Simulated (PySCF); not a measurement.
# Steps of a relaxation of [Ce(COT)2]−

[Ce(COT)2]− (singlet in the valence; each metal's 4f electrons, 1 of them, lie in its core potential, out of spins and levels). PySCF 2.14.0, RKS PBE0, Ce lcecp-1-SVP with ECP47, C def2-SVP, H def2-SVP; non-relativistic Hamiltonian with scalar-relativistic core potentials where named; density fitting; no spin-orbit coupling. Origin of the start: template. Columns: position (Å) and force (eV/Å). Energies are counted from the last step; some of the 9 steps are shown. Forces carry noise of the integration grid, about 0.01 to 0.03 eV/Å.

Run from Python with OMP_NUM_THREADS=8. Where DIIS fails, smearing, a level shift and second-order steps follow.
It took 5.6 min on 8 threads of Arm Neoverse V1, on a shared host, from the converged density of the start.

```xyz
33
step 0  E = 0.771 eV
Ce    0.0000    0.0000    0.0000     0.00    0.00    0.00
C     1.7870    0.4788    1.9217    -0.03   -0.01    0.60
C     0.9250    1.6021    1.9217    -0.02   -0.03    0.60
C    -0.4788    1.7870    1.9217     0.01   -0.03    0.60
C    -1.6021    0.9250    1.9217     0.03   -0.02    0.60
C    -1.7870   -0.4788    1.9217     0.03    0.01    0.60
C    -0.9250   -1.6021    1.9217     0.02    0.03    0.60
C     0.4788   -1.7870    1.9217    -0.01    0.03    0.60
C     1.6021   -0.9250    1.9217    -0.03    0.02    0.60
H     2.8398    0.7609    1.9717     0.11    0.03   -0.23
H     1.4700    2.5461    1.9717     0.06    0.10   -0.23
H    -0.7609    2.8398    1.9717    -0.03    0.11   -0.23
H    -2.5461    1.4700    1.9717    -0.10    0.06   -0.23
H    -2.8398   -0.7609    1.9717    -0.11   -0.03   -0.23
H    -1.4700   -2.5461    1.9717    -0.06   -0.10   -0.23
H     0.7609   -2.8398    1.9717     0.03   -0.11   -0.23
H     2.5461   -1.4700    1.9717     0.10   -0.06   -0.23
C     1.7870   -0.4788   -1.9217    -0.03    0.01   -0.60
C     0.9250   -1.6021   -1.9217    -0.02    0.03   -0.60
C    -0.4788   -1.7870   -1.9217     0.01    0.03   -0.60
C    -1.6021   -0.9250   -1.9217     0.03    0.02   -0.60
C    -1.7870    0.4788   -1.9217     0.03   -0.01   -0.60
C    -0.9250    1.6021   -1.9217     0.02   -0.03   -0.60
C     0.4788    1.7870   -1.9217    -0.01   -0.03   -0.60
C     1.6021    0.9250   -1.9217    -0.03   -0.02   -0.60
H     2.8398   -0.7609   -1.9717     0.11   -0.03    0.23
H     1.4700   -2.5461   -1.9717     0.06   -0.10    0.23
H    -0.7609   -2.8398   -1.9717    -0.03   -0.11    0.23
H    -2.5461   -1.4700   -1.9717    -0.10   -0.06    0.23
H    -2.8398    0.7609   -1.9717    -0.11    0.03    0.23
H    -1.4700    2.5461   -1.9717    -0.06    0.10    0.23
H     0.7609    2.8398   -1.9717     0.03    0.11    0.23
H     2.5461    1.4700   -1.9717     0.10    0.06    0.23
```

```xyz
33
step 3  E = 0.062 eV
Ce    0.0000    0.0000    0.0000     0.00    0.00    0.00
C     1.7866    0.4797    2.0474     0.05    0.01    0.04
C     0.9242    1.6025    2.0474     0.03    0.04    0.04
C    -0.4797    1.7866    2.0474    -0.01    0.05    0.04
C    -1.6025    0.9242    2.0474    -0.04    0.03    0.04
C    -1.7866   -0.4797    2.0474    -0.05   -0.01    0.04
C    -0.9242   -1.6025    2.0474    -0.03   -0.04    0.04
C     0.4797   -1.7866    2.0474     0.01   -0.05    0.04
C     1.6025   -0.9242    2.0474     0.04   -0.03    0.04
H     2.8404    0.7624    1.9322    -0.07   -0.02    0.05
H     1.4694    2.5476    1.9322    -0.04   -0.06    0.06
H    -0.7624    2.8404    1.9322     0.02   -0.07    0.05
H    -2.5476    1.4694    1.9322     0.06   -0.04    0.06
H    -2.8404   -0.7624    1.9322     0.07    0.02    0.05
H    -1.4694   -2.5476    1.9322     0.04    0.06    0.06
H     0.7624   -2.8404    1.9322    -0.02    0.07    0.05
H     2.5476   -1.4694    1.9322    -0.06    0.04    0.06
C     1.7866   -0.4797   -2.0474     0.05   -0.01   -0.04
C     0.9242   -1.6025   -2.0474     0.03   -0.04   -0.04
C    -0.4797   -1.7866   -2.0474    -0.01   -0.05   -0.04
C    -1.6025   -0.9242   -2.0474    -0.04   -0.03   -0.04
C    -1.7866    0.4797   -2.0474    -0.05    0.01   -0.04
C    -0.9242    1.6025   -2.0474    -0.03    0.04   -0.04
C     0.4797    1.7866   -2.0474     0.01    0.05   -0.04
C     1.6025    0.9242   -2.0474     0.04    0.03   -0.04
H     2.8404   -0.7624   -1.9322    -0.07    0.02   -0.05
H     1.4694   -2.5476   -1.9322    -0.04    0.06   -0.06
H    -0.7624   -2.8404   -1.9322     0.02    0.07   -0.05
H    -2.5476   -1.4694   -1.9322     0.06    0.04   -0.06
H    -2.8404    0.7624   -1.9322     0.07   -0.02   -0.05
H    -1.4694    2.5476   -1.9322     0.04   -0.06   -0.06
H     0.7624    2.8404   -1.9322    -0.02   -0.07   -0.05
H     2.5476    1.4694   -1.9322    -0.06   -0.04   -0.06
```

```xyz
33
step 5  E = 0.019 eV
Ce    0.0000    0.0000    0.0000     0.00    0.00    0.00
C     1.7841    0.4792    2.0888    -0.07   -0.02   -0.01
C     0.9227    1.6004    2.0888    -0.04   -0.06   -0.01
C    -0.4792    1.7841    2.0888     0.02   -0.07   -0.01
C    -1.6004    0.9227    2.0888     0.06   -0.04   -0.01
C    -1.7841   -0.4792    2.0888     0.07    0.02   -0.01
C    -0.9227   -1.6004    2.0888     0.04    0.06   -0.01
C     0.4792   -1.7841    2.0888    -0.02    0.07   -0.01
C     1.6004   -0.9227    2.0888    -0.06    0.04   -0.01
H     2.8337    0.7612    1.9786     0.10    0.03    0.04
H     1.4655    2.5419    1.9786     0.05    0.09    0.04
H    -0.7612    2.8337    1.9786    -0.03    0.10    0.04
H    -2.5419    1.4655    1.9786    -0.09    0.05    0.04
H    -2.8337   -0.7612    1.9786    -0.10   -0.03    0.04
H    -1.4655   -2.5419    1.9786    -0.05   -0.09    0.04
H     0.7612   -2.8337    1.9786     0.03   -0.10    0.04
H     2.5419   -1.4655    1.9786     0.09   -0.05    0.04
C     1.7841   -0.4792   -2.0888    -0.07    0.02    0.01
C     0.9227   -1.6004   -2.0888    -0.04    0.06    0.01
C    -0.4792   -1.7841   -2.0888     0.02    0.07    0.01
C    -1.6004   -0.9227   -2.0888     0.06    0.04    0.01
C    -1.7841    0.4792   -2.0888     0.07   -0.02    0.01
C    -0.9227    1.6004   -2.0888     0.04   -0.06    0.01
C     0.4792    1.7841   -2.0888    -0.02   -0.07    0.01
C     1.6004    0.9227   -2.0888    -0.06   -0.04    0.01
H     2.8337   -0.7612   -1.9786     0.10   -0.03   -0.04
H     1.4655   -2.5419   -1.9786     0.05   -0.09   -0.04
H    -0.7612   -2.8337   -1.9786    -0.03   -0.10   -0.04
H    -2.5419   -1.4655   -1.9786    -0.09   -0.05   -0.04
H    -2.8337    0.7612   -1.9786    -0.10    0.03   -0.04
H    -1.4655    2.5419   -1.9786    -0.05    0.09   -0.04
H     0.7612    2.8337   -1.9786     0.03    0.10   -0.04
H     2.5419    1.4655   -1.9786     0.09    0.05   -0.04
```

Where does the relaxation end?

It converges at step 8 in D8:
```xyz
33
step 8  E = 0
Ce    0.0000    0.0000    0.0000
C     1.7841    0.4795    2.1095
C     0.9225    1.6006    2.1095
C    -0.4795    1.7841    2.1095
C    -1.6006    0.9225    2.1095
C    -1.7841   -0.4795    2.1095
C    -0.9225   -1.6006    2.1095
C     0.4795   -1.7841    2.1095
C     1.6006   -0.9225    2.1095
H     2.8388    0.7630    2.0299
H     1.4678    2.5468    2.0299
H    -0.7630    2.8388    2.0299
H    -2.5468    1.4678    2.0299
H    -2.8388   -0.7630    2.0299
H    -1.4678   -2.5468    2.0299
H     0.7630   -2.8388    2.0299
H     2.5468   -1.4678    2.0299
C     1.7841   -0.4795   -2.1095
C     0.9225   -1.6006   -2.1095
C    -0.4795   -1.7841   -2.1095
C    -1.6006   -0.9225   -2.1095
C    -1.7841    0.4795   -2.1095
C    -0.9225    1.6006   -2.1095
C     0.4795    1.7841   -2.1095
C     1.6006    0.9225   -2.1095
H     2.8388   -0.7630   -2.0299
H     1.4678   -2.5468   -2.0299
H    -0.7630   -2.8388   -2.0299
H    -2.5468   -1.4678   -2.0299
H    -2.8388    0.7630   -2.0299
H    -1.4678    2.5468   -2.0299
H     0.7630    2.8388   -2.0299
H     2.5468    1.4678   -2.0299
```

How did the contacts change?


| contact | start (Å) | end (Å) |
| --- | --- | --- |
| Ce1–C2 (COT) | 2.667 | 2.804 |
| Ce1–C18 (COT) | 2.667 | 2.804 |
| Ce1–C3 (COT) | 2.667 | 2.804 |
| Ce1–C19 (COT) | 2.667 | 2.804 |


An lcecp potential fixes the number of 4f electrons, so in runs with it no electron can move into or out of that shell.
